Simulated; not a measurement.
All-electron atom: Mc in [Rn] 5f14 6d10 7s2 7p3 (a chosen configuration; the ground configuration is not known).

Method: scalar-relativistic Kohn-Sham, PBE, spin-polarised, spherical densities, point nucleus; open shells are filled with parallel spins first (spin-orbit coupling, left out, can overturn this in heavy ions); hard spherical wall at 15 bohr; computed with a radial shooting solver on a logarithmic mesh with Libxc functionals.

Energy parts (eV):
part                       energy
total                 -1378467.68
kinetic                1924969.02
electron-nucleus      -3767285.45
Hartree                 483498.90
exchange-correlation    -19650.15

Orbitals (lengths in bohr, moments of r in powers of bohr; r(90%) holds 90 % of the orbital's charge):
[
 {"orbital": "1s up", "occ.": "1", "eigenvalue (eV)": "-209200.0", "<r>": "0.009176", "<1/r>": "209.5", "r(90%)": "0.0177"},
 {"orbital": "1s down", "occ.": "1", "eigenvalue (eV)": "-209200.0", "<r>": "0.009176", "<1/r>": "209.5", "r(90%)": "0.0177"},
 {"orbital": "2s up", "occ.": "1", "eigenvalue (eV)": "-43223.77", "<r>": "0.03870", "<1/r>": "49.10", "r(90%)": "0.0615"},
 {"orbital": "2s down", "occ.": "1", "eigenvalue (eV)": "-43223.76", "<r>": "0.03870", "<1/r>": "49.10", "r(90%)": "0.0615"},
 {"orbital": "2p up", "occ.": "3", "eigenvalue (eV)": "-31406.34", "<r>": "0.04013", "<1/r>": "32.56", "r(90%)": "0.0662"},
 {"orbital": "2p down", "occ.": "3", "eigenvalue (eV)": "-31406.32", "<r>": "0.04013", "<1/r>": "32.56", "r(90%)": "0.0662"},
 {"orbital": "3s up", "occ.": "1", "eigenvalue (eV)": "-11654.29", "<r>": "0.1017", "<1/r>": "17.17", "r(90%)": "0.150"},
 {"orbital": "3s down", "occ.": "1", "eigenvalue (eV)": "-11654.28", "<r>": "0.1017", "<1/r>": "17.17", "r(90%)": "0.150"},
 {"orbital": "3p up", "occ.": "3", "eigenvalue (eV)": "-8523.579", "<r>": "0.1132", "<1/r>": "12.76", "r(90%)": "0.170"},
 {"orbital": "3p down", "occ.": "3", "eigenvalue (eV)": "-8523.567", "<r>": "0.1132", "<1/r>": "12.76", "r(90%)": "0.170"},
 {"orbital": "3d up", "occ.": "5", "eigenvalue (eV)": "-6808.185", "<r>": "0.1048", "<1/r>": "11.41", "r(90%)": "0.162"},
 {"orbital": "3d down", "occ.": "5", "eigenvalue (eV)": "-6808.176", "<r>": "0.1048", "<1/r>": "11.41", "r(90%)": "0.162"},
 {"orbital": "4s up", "occ.": "1", "eigenvalue (eV)": "-3379.417", "<r>": "0.2171", "<1/r>": "7.433", "r(90%)": "0.311"},
 {"orbital": "4s down", "occ.": "1", "eigenvalue (eV)": "-3379.401", "<r>": "0.2171", "<1/r>": "7.433", "r(90%)": "0.311"},
 {"orbital": "4p up", "occ.": "3", "eigenvalue (eV)": "-2371.814", "<r>": "0.2479", "<1/r>": "5.821", "r(90%)": "0.357"},
 {"orbital": "4p down", "occ.": "3", "eigenvalue (eV)": "-2371.798", "<r>": "0.2479", "<1/r>": "5.821", "r(90%)": "0.357"},
 {"orbital": "4d up", "occ.": "5", "eigenvalue (eV)": "-1720.072", "<r>": "0.2563", "<1/r>": "5.188", "r(90%)": "0.377"},
 {"orbital": "4d down", "occ.": "5", "eigenvalue (eV)": "-1720.055", "<r>": "0.2563", "<1/r>": "5.188", "r(90%)": "0.377"},
 {"orbital": "4f up", "occ.": "7", "eigenvalue (eV)": "-1128.935", "<r>": "0.2425", "<1/r>": "4.817", "r(90%)": "0.368"},
 {"orbital": "4f down", "occ.": "7", "eigenvalue (eV)": "-1128.920", "<r>": "0.2425", "<1/r>": "4.817", "r(90%)": "0.368"},
 {"orbital": "5s up", "occ.": "1", "eigenvalue (eV)": "-905.4502", "<r>": "0.4267", "<1/r>": "3.516", "r(90%)": "0.599"},
 {"orbital": "5s down", "occ.": "1", "eigenvalue (eV)": "-905.4201", "<r>": "0.4267", "<1/r>": "3.516", "r(90%)": "0.599"},
 {"orbital": "5p up", "occ.": "3", "eigenvalue (eV)": "-569.0774", "<r>": "0.5006", "<1/r>": "2.796", "r(90%)": "0.707"},
 {"orbital": "5p down", "occ.": "3", "eigenvalue (eV)": "-569.0506", "<r>": "0.5006", "<1/r>": "2.796", "r(90%)": "0.707"},
 {"orbital": "5d up", "occ.": "5", "eigenvalue (eV)": "-329.1894", "<r>": "0.5625", "<1/r>": "2.393", "r(90%)": "0.808"},
 {"orbital": "5d down", "occ.": "5", "eigenvalue (eV)": "-329.1546", "<r>": "0.5624", "<1/r>": "2.393", "r(90%)": "0.808"},
 {"orbital": "6s up", "occ.": "1", "eigenvalue (eV)": "-179.1479", "<r>": "0.8557", "<1/r>": "1.623", "r(90%)": "1.20"},
 {"orbital": "6s down", "occ.": "1", "eigenvalue (eV)": "-179.0673", "<r>": "0.8558", "<1/r>": "1.623", "r(90%)": "1.20"},
 {"orbital": "5f up", "occ.": "7", "eigenvalue (eV)": "-111.4643", "<r>": "0.6560", "<1/r>": "1.972", "r(90%)": "0.981"},
 {"orbital": "5f down", "occ.": "7", "eigenvalue (eV)": "-111.4155", "<r>": "0.6560", "<1/r>": "1.972", "r(90%)": "0.981"},
 {"orbital": "6p up", "occ.": "3", "eigenvalue (eV)": "-85.5018", "<r>": "1.078", "<1/r>": "1.228", "r(90%)": "1.53"},
 {"orbital": "6p down", "occ.": "3", "eigenvalue (eV)": "-85.4349", "<r>": "1.077", "<1/r>": "1.229", "r(90%)": "1.53"},
 {"orbital": "6d up", "occ.": "5", "eigenvalue (eV)": "-21.5680", "<r>": "1.479", "<1/r>": "0.8762", "r(90%)": "2.19"},
 {"orbital": "6d down", "occ.": "5", "eigenvalue (eV)": "-21.2212", "<r>": "1.462", "<1/r>": "0.8851", "r(90%)": "2.15"},
 {"orbital": "7s up", "occ.": "1", "eigenvalue (eV)": "-19.1718", "<r>": "2.052", "<1/r>": "0.6273", "r(90%)": "2.96"},
 {"orbital": "7s down", "occ.": "1", "eigenvalue (eV)": "-18.0958", "<r>": "2.019", "<1/r>": "0.6396", "r(90%)": "2.91"},
 {"orbital": "7p up", "occ.": "3", "eigenvalue (eV)": "-4.7702", "<r>": "3.243", "<1/r>": "0.3858", "r(90%)": "4.85"},
 {"orbital": "7p down", "occ.": "0", "eigenvalue (eV)": "-3.0545", "<r>": "3.251", "<1/r>": "0.3874", "r(90%)": "4.89"},
 {"orbital": "7d up", "occ.": "0", "eigenvalue (eV)": "0.6926", "<r>": "7.617", "<1/r>": "0.1530", "r(90%)": "11.0"},
 {"orbital": "6f up", "occ.": "0", "eigenvalue (eV)": "2.1262", "<r>": "9.362", "<1/r>": "0.1146", "r(90%)": "12.2"}
]

The highest occupied level is 7p up at -4.770 eV. The pressure on the wall is 0.0000240 GPa. The density falls to 0.001 e/bohr^3 at r = 4.89 bohr. Spin moment in Bohr magnetons: 3.

Cost: the run behind this took 0.42 s of wall time on one thread (processor not recorded).
